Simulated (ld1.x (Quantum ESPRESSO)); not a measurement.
## W: TM pseudisation with PBE, non-relativistic reference atom.

ld1.x (Quantum ESPRESSO) 7.5 was run on this input:

```
&input
   title='W', zed=74., rel=0, dft='PBE', iswitch=3,
   config='[Xe] 4f14 5d4 6s2 6p0',
   nld=3, rlderiv=2.00, eminld=-7.0, emaxld=5.0, deld=0.02
 /
 &inputp
   pseudotype=2, tm=.true., lloc=-1, rcloc=1.20,
   nlcc=.true.,
   file_pseudopw='W.UPF', file_wfcaegen='ae.wfc', file_wfcncgen='nc.wfc', file_beta='beta', file_chi='chi'
 /
3
5S  1  0   2.00   0.00  1.55  1.55  0.0
5P  2  1   6.00   0.00  1.85  1.85  0.0
5D  3  2   4.00   0.00  1.85  1.85  0.0
 &test
   configts(1)='5s2 5p6 5d4 6s2 6p0'
 /
```

Command:

```bash
ld1.x < W.in > W.out
```

Resulting log (shortened: banner, matrices, multipoles, cross overlaps and the repeated all-electron block are left out):

```
[... start of the log left out ...]
       r < 0.88 : rho core = a sin(br)/r    a=  32.35  b=   3.04

      Integrated core pseudo-charge :  14.52

      Wfc   5S  rcut= 1.562  Using Troullier-Martins method

      Wfc   5P  rcut= 1.861  Using Troullier-Martins method

      Wfc   5D  rcut= 1.861  Using Troullier-Martins method

       Warning: n=2, l=0 expected 1 nodes, found 2
       Setting wfc to zero for this iteration
       (This warning will only be printed once per wavefunction)

     ------------------- End of pseudopotential generation -------------------

     Computing logarithmic derivative in   1.99313

       Warning: n=1, l=0 expected 0 nodes, found 1
       Setting wfc to zero for this iteration
       (This warning will only be printed once per wavefunction)

       Warning: n=2, l=1 expected 0 nodes, found 1
       Setting wfc to zero for this iteration
       (This warning will only be printed once per wavefunction)

       Warning: n=3, l=2 expected 0 nodes, found 1
       Setting wfc to zero for this iteration
       (This warning will only be printed once per wavefunction)

 %%%%%%%%%%%%%%%%%%%%%%%%%%%%%%%%%%%%%%%%%%%%%%%%%%%%%%%%%%%%%%%%%%%%%%%%%%%%%%
     Error in routine run_pseudo (1):
     Errors in PS-KS equation
 %%%%%%%%%%%%%%%%%%%%%%%%%%%%%%%%%%%%%%%%%%%%%%%%%%%%%%%%%%%%%%%%%%%%%%%%%%%%%%

     stopping ...
```

The run stopped because the pseudo-atom solver did not find the valence states with the expected number of nodes, which is the usual sign of a ghost state.

The run took about 0.59 s on one core of a shared server CPU.
